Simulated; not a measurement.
`O=C[SiH2][SiH2]F` + `[SiH3]S` → `O=CS[SiH3]` + `F[SiH2][SiH3]`  (substitution at a C–Si bond)

Isolated molecules relaxed with PBE0-D4/def2-TZVP; ΔE leaves out vibrations. CBS: MP2 limit from def2 TZ/QZ plus the TZ coupled-cluster correction, frozen cores. DFT in def2-TZVPP. B3LYP here is the variant with VWN-RPA as its local correlation; programs differ in this. Each species was taken in one conformer, which may not be the lowest.

Q: Is it downhill or uphill in electronic energy at CCSD(T)/CBS, and by how much? (Estimate.)

A: The calculation gave: Downhill: ΔE = -29.1 kJ/mol.

Q: What do these levels give: PBE0-D4, B2PLYP, r2SCAN, B3LYP, SCS-MP2/def2-QZVPP, MP2/CBS(def2)? (Estimate.)

A: The calculation gave: PBE0-D4 -37.3, B2PLYP -34.6, r2SCAN -43.9, B3LYP -33.6, SCS-MP2/def2-QZVPP -30.2, MP2/CBS(def2) -35.4 kJ/mol.

Largest T1 diagnostic among the species: 0.017.

In def2-TZVPP, CCSD(T) changes the Hartree–Fock value by −10.6 kJ/mol (the triples alone add −4.9 kJ/mol) and MP2 changes it by −17.0 kJ/mol. From PBE to PBE0 (25 % exact exchange), in def2-TZVPP and without D4, ΔE moves by +6.1 kJ/mol.

Wall-clock times of runs on species here (6 to 10 atoms): PBE0-D4/def2-TZVPP single point (4 runs), 1.9 to 3.4 s each; CCSD(T)/def2-TZVPP single point (4 runs), 8 s to 2.3 min each. They ran on 2 to 4 threads of Arm Neoverse V1 (where recorded). Some hosts were shared, so the times are rough. The program was a development build.
